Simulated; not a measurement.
The rhenium ion Re+, configuration [Xe] 4f14 5d5 6s1. All-electron calculation, non-relativistic Kohn-Sham, BLYP, spin-polarised, spherical densities, point nucleus; open shells are filled with parallel spins first (spin-orbit coupling, left out, can overturn this in heavy ions); relativity is left out, which matters for an element this heavy. Program: a radial shooting solver on a logarithmic mesh with Libxc functionals.

Radial electron density D(r) = 4 pi r^2 rho(r):

```
   r/bohr * D(r) (the largest magnitude, 133, reaches the edge; | marks zero)
 0.002278 |     *
 0.002652 |      *
 0.003087 |        *
 0.003594 |           *
 0.004184 |              *
  0.00487 |                 *
  0.00567 |                     *
 0.006601 |                        *
 0.007684 |                            *
 0.008946 |                                *
  0.01041 |                                   *
  0.01212 |                                      *
  0.01411 |                                       *
  0.01643 |                                       *
  0.01913 |                                      *
  0.02227 |                                    *
  0.02613 |                                   *
  0.03042 |                                    *
  0.03542 |                                       *
  0.04123 |                                            *
    0.048 |                                                 *
  0.05588 |                                                     *
  0.06505 |                                                      *
  0.07573 |                                                   *
  0.08816 |                                               *
   0.1026 |                                            *
   0.1195 |                                             *
   0.1391 |                                                *
   0.1619 |                                                  *
   0.1885 |                                               *
   0.2195 |                                      *
   0.2555 |                              *
   0.2998 |                          *
    0.349 |                             *
   0.4063 |                               *
    0.473 |                              *
   0.5507 |                        *
   0.6411 |                *
   0.7463 |          *
   0.8689 |       *
    1.011 |      *
    1.178 |     *
    1.371 |   *
    1.596 |  *
    1.858 | *
    2.163 |*
    2.518 |*
    2.931 *
     3.44 *
    4.005 *
    4.662 *
    5.427 *
    6.318 *
    7.355 *
    8.563 *
```

D(r) has 4 maxima, at r = 0.0150, 0.0620, 0.161, 0.420 bohr, and minima at 0.0263, 0.108, 0.300 bohr, inside which lie 1.94, 11.43, 30.31 electrons.

Timing: the calculation behind this took 0.23 s on one thread (processor not recorded).
